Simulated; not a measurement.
Fractional charge and spin in the 6p shell of astatine: the spin-up occupation runs from 2 to 3 and the spin-down occupation from 1 to 2; the fullest corner is At, [Hg] 6p(up 3, down 2). Method: scalar-relativistic Kohn-Sham, PBEsol, spin-polarised, spherical densities, finite nucleus; Fermi nuclear charge, rms radius of each element as measured or else 0.836 A^(1/3) + 0.57 fm; computed with a radial shooting solver on a logarithmic mesh with Libxc functionals. Energy (eV) minus the two flat planes that join the four corners (they meet along the diagonal where the two added fractions sum to one electron); zero is where a piecewise linear energy would lie.

down \ up,2,2.5,3
1,0.000,-1.052,0.000
1.5,-1.025,0.169,-0.918
2,0.000,-0.945,0.000

Corners above the fullest one (they belong to At+ and the next ion): (up 3, down 1) 9.991 eV, (up 2, down 2) 10.664 eV, (up 2, down 1) 29.226 eV. With half an added electron in each spin the energy lies 0.169 eV from the planes, and with half an added electron in spin up alone -1.052 eV. The planes are only a guide here: the flat-plane condition holds for ground states with one frontier orbital, while this shell is degenerate and averaged over m.

Run times: 9 timed runs behind this took 0.38 to 0.41 s of wall time each (median 0.4 s), on one thread of Arm Neoverse N1. The hosts were shared with other jobs, which can slow a run.
